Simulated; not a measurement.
Np, 93 electrons, occupied as [Rn] 5f4 6d1 7s1 7p1 (not the ground configuration).

All-electron calculation, scalar-relativistic Kohn-Sham, r2SCAN, spin-polarised, spherical densities, finite nucleus; open shells are filled with parallel spins first (spin-orbit coupling, left out, can overturn this in heavy ions); meta-GGA in the generalised Kohn-Sham scheme; Fermi nuclear charge, rms radius 5.7436 fm. Program: a radial shooting solver on a logarithmic mesh with Libxc functionals.

Energy parts (eV):
part                       energy
total                  -782374.27
kinetic                 923089.32
electron-nucleus      -1982932.08
Hartree                 290569.21
exchange-correlation    -13100.72

Orbitals (lengths in bohr, moments of r in powers of bohr; <r^-3> diverges for s and p1/2; r(90%) holds 90 % of the orbital's charge):
| orbital | occ. | eigenvalue (eV) | <r^4> | r(90%) | <r^2> | <r^-3> |
|---|---|---|---|---|---|---|
| 1s up | 1 | -119159.2 | 1.852e-07 | 0.0249 | 0.0002541 | - |
| 1s down | 1 | -119159.2 | 1.852e-07 | 0.0249 | 0.0002541 | - |
| 2s up | 1 | -22412.02 | 0.00002521 | 0.0882 | 0.003788 | - |
| 2s down | 1 | -22412.01 | 0.00002521 | 0.0882 | 0.003788 | - |
| 2p up | 3 | -18558.80 | 0.00002319 | 0.0862 | 0.003406 | 49760 |
| 2p down | 3 | -18558.78 | 0.00002319 | 0.0862 | 0.003406 | 49760 |
| 3s up | 1 | -5696.117 | 0.0008867 | 0.214 | 0.02423 | - |
| 3s down | 1 | -5695.571 | 0.0008866 | 0.214 | 0.02423 | - |
| 3p up | 3 | -4625.429 | 0.001067 | 0.224 | 0.02610 | 12150 |
| 3p down | 3 | -4624.860 | 0.001067 | 0.224 | 0.02609 | 12150 |
| 3d up | 5 | -3707.002 | 0.0008268 | 0.211 | 0.02178 | 1333 |
| 3d down | 5 | -3706.564 | 0.0008267 | 0.211 | 0.02178 | 1333 |
| 4s up | 1 | -1471.433 | 0.01780 | 0.449 | 0.1116 | - |
| 4s down | 1 | -1471.145 | 0.01781 | 0.450 | 0.1116 | - |
| 4p up | 3 | -1120.515 | 0.02479 | 0.489 | 0.1304 | 3212 |
| 4p down | 3 | -1120.317 | 0.02480 | 0.489 | 0.1305 | 3210 |
| 4d up | 5 | -770.0632 | 0.03118 | 0.520 | 0.1424 | 322.3 |
| 4d down | 5 | -769.8229 | 0.03115 | 0.520 | 0.1424 | 322.1 |
| 4f up | 7 | -401.2818 | 0.03553 | 0.538 | 0.1412 | 72.17 |
| 4f down | 7 | -400.8009 | 0.03541 | 0.537 | 0.1411 | 72.15 |
| 5s up | 1 | -331.9013 | 0.3229 | 0.925 | 0.4802 | - |
| 5s down | 1 | -330.2373 | 0.3195 | 0.922 | 0.4777 | - |
| 5p up | 3 | -223.4683 | 0.5309 | 1.05 | 0.6099 | 756.0 |
| 5p down | 3 | -221.1284 | 0.5244 | 1.04 | 0.6060 | 764.2 |
| 5d up | 5 | -108.9746 | 1.084 | 1.26 | 0.8464 | 62.48 |
| 5d down | 5 | -105.9683 | 1.075 | 1.25 | 0.8413 | 63.33 |
| 6s up | 1 | -53.3080 | 7.702 | 2.04 | 2.315 | - |
| 6s down | 1 | -50.4357 | 8.056 | 2.07 | 2.363 | - |
| 6p up | 3 | -26.8226 | 18.94 | 2.56 | 3.542 | 124.1 |
| 6p down | 3 | -24.4755 | 19.02 | 2.57 | 3.572 | 120.1 |
| 5f up | 4 | -6.4124 | 13.89 | 2.25 | 2.411 | 6.276 |
| 7s up | 1 | -5.8389 | 455.1 | 5.71 | 17.30 | - |
| 6d up | 1 | -3.8163 | 243.8 | 4.86 | 11.30 | 4.232 |
| 5f down | 0 | -3.0459 | 15.52 | 2.29 | 2.482 | 6.263 |
| 7p up | 1 | -2.1299 | 1694 | 7.92 | 32.89 | 10.10 |

The highest occupied level is 7p up at -2.130 eV. The configuration is held as typed, so some empty levels lie below it. The spin density at the nucleus is 163.2 e/bohr^3 (1s 0.7, 2s -0.8, 3s -13.7, 4s 18.8, 5s -62.8, 6s 48.2, 7s 172.7). The electron density at the nucleus is 7.464e+06 e/bohr^3 (large components only). Summed over all electrons, <r^2> = 115.0 bohr^2, which gives a Langevin (diamagnetic) susceptibility term of -91.1 x 10^-6 cm^3/mol.

Cost: the calculation behind this needed 0.39 s of wall time on one thread (processor not recorded).
